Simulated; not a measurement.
Reactions of C$_{2}$H$_{8}$SSi$_{2}$, SMILES `[SiH3][SiH]1CCS1`.

Computed with an electronic-structure code on PBE0-D4/def2-TZVP structures; ΔE is electronic, products minus reactants. CCSD(T)/CBS is the MP2 limit (def2-TZVPP, def2-QZVPP) plus CCSD(T) − MP2 in def2-TZVPP, frozen cores. This one scheme is used for every species. def2 core potentials past Kr. For Ge, In outer-core shells are correlated without core-valence functions, which leaves a few kJ/mol of doubt a bond. Scalar relativity is left out up to krypton. One conformer a species, not always the lowest.

```tsv
reaction	MP2/CBS(def2) (eV)
`[SiH3][SiH]1CCS1` + `N=CF` → `F/C=N/[SiH3]` + `C1CS[SiH2]1`	-0.53
`[SiH3][SiH]1CCS1` + `N[SiH](N)O` → `N[SiH](N)O[SiH3]` + `C1CS[SiH2]1`	-1.11
`[SiH3][SiH]1CCS1` + `[OH][GeH2][SH]` → `C1CS[SiH2]1` + `[OH][GeH]([SiH3])[SH]`	-0.18
`[SiH3][SiH]1CCS1` + `O[BH][AlH2]` → `[AlH2][BH]O[SiH3]` + `C1CS[SiH2]1`	-0.86
`[SiH3][SiH]1CCS1` + `[F][InH2]` → `[F][InH][SiH3]` + `C1CS[SiH2]1`	-0.37
`[SiH3][SiH]1CCS1` + `CB(N)O` → `CB(N)O[SiH3]` + `C1CS[SiH2]1`	-0.96
`[SiH3][SiH]1CCS1` + `N=C(F)F` → `FC(F)=N[SiH3]` + `C1CS[SiH2]1`	-0.56
```

Problem. Give the CCSD(T)/CBS values in the same order. (Estimate.)

Solution. The calculation gave: -0.44, -1.05, -0.16, -0.80, -0.34, -0.90, -0.47 eV.

Largest T1 diagnostic: 0.016, for `[F][InH2]`.

Wall times of runs on species here: PBE0-D4/def2-TZVP vibrational analysis (13 runs), 17 s to 3.6 min each. They ran on 2 to 4 threads of various AMD EPYC, Arm Neoverse and Intel Xeon processors (where recorded). Some shared hosts; development build.
